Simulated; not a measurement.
Species: Am29+. Configuration: [Kr] 4d10 4f14 5s2 5p3 6s1 (not the ground configuration). All-electron calculation, Dirac Kohn-Sham, PBE, spin-unpolarised, spherical densities, finite nucleus; open shells are shared between the two j in proportion to 2j + 1; Fermi nuclear charge, rms radius 5.9048 fm. Program: a radial shooting solver on a logarithmic mesh with Libxc functionals.

Spin-orbit splittings of the eigenvalues, e(l+1/2) - e(l-1/2), with zeta = 2 splitting/(2l+1) and mean radii in bohr:

shell  occ.  splitting (eV)  zeta (eV)  <r> j=l-1/2  <r> j=l+1/2
2p        6            4496       2998      0.04332      0.05396
3p        6            1048      698.4       0.1312       0.1503
3d       10           209.2      83.66       0.1292       0.1348
4p        6           282.4      188.3       0.2992       0.3350
4d       10           52.14      20.85       0.3290       0.3393
4f       14           14.34      4.098       0.3215       0.3263
5p        3               ?          ?       0.5972       0.6517

Estimate the 5p splitting.

Answer. 87.27 eV (zeta = 58.18 eV).

Cost: the run behind this took 0.13 s of wall time on one thread (processor not recorded).
